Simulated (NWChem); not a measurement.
```tsv
	SMILES	formula	geometry optimised at
A	ClBr	BrCl	PBE0/def2-SVP
B	BrC(Br)(Br)Br	CBr4	PBE0/def2-SVP
C	[Si@@H](N)(F)CN	CH7FN2Si	B3LYP/6-31G* (spherical d)
D	[In][F]	InF, singlet	PBE0/def2-SVP
```

Q: Rank by dipole moment, lowest first, as NWChem gives it at B3LYP/def2-SVP; def2 core potentials past Kr. Flexible species stand in one conformer each, which need not be the lowest.

A: B (0.00 D), A (0.51 D), C (2.02 D), D (2.83 D)
